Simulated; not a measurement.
Species: Ga. Configuration: [Ar] 3d10 4s2 4p1 (the NIST ground configuration).

All-electron calculation, scalar-relativistic Kohn-Sham, PBE, spin-polarised, spherical densities, finite nucleus; open shells are filled with parallel spins first; Fermi nuclear charge, rms radius 3.9973 fm. Program: a radial shooting solver on a logarithmic mesh with Libxc functionals.

Energy parts (eV):
| part | energy |
|---|---|
| total | -52897.139 |
| kinetic | 53795.873 |
| electron-nucleus | -127476.139 |
| Hartree | 22836.969 |
| exchange-correlation | -2053.841 |

Orbitals (lengths in bohr, moments of r in powers of bohr; r(max) is where P^2 peaks):
| orbital | occ. | eigenvalue (eV) | r(max) | <1/r> |
|---|---|---|---|---|
| 1s up | 1 | -10229.77 | 0.03179 | 31.30 |
| 1s down | 1 | -10229.75 | 0.03178 | 31.30 |
| 2s down | 1 | -1262.236 | 0.1824 | 6.846 |
| 2s up | 1 | -1262.234 | 0.1824 | 6.846 |
| 2p up | 3 | -1098.763 | 0.1465 | 6.714 |
| 2p down | 3 | -1098.754 | 0.1465 | 6.714 |
| 3s up | 1 | -148.0532 | 0.5645 | 2.185 |
| 3s down | 1 | -148.0415 | 0.5645 | 2.185 |
| 3p up | 3 | -98.7911 | 0.5668 | 2.030 |
| 3p down | 3 | -98.7740 | 0.5668 | 2.030 |
| 3d up | 5 | -19.1083 | 0.5335 | 1.647 |
| 3d down | 5 | -19.0466 | 0.5334 | 1.651 |
| 4s up | 1 | -9.2181 | 1.906 | 0.5554 |
| 4s down | 1 | -8.5232 | 1.884 | 0.5613 |
| 4p up | 1 | -2.8698 | 2.548 | 0.3866 |
| 4p down | 0 | -2.1087 | 2.527 | 0.3852 |

The highest occupied level is 4p up at -2.870 eV. The electron density at the nucleus is 2.856e+04 e/bohr^3 (large components only). The spin density at the nucleus is -0.4383 e/bohr^3 (1s -0.0328, 2s 0.0245, 3s -0.0075, 4s -0.4226). The density falls to 0.001 e/bohr^3 at r = 4.41 bohr. Spin moment in Bohr magnetons: 1.

The run behind this needed 0.29 s of wall time on one thread (processor not recorded).
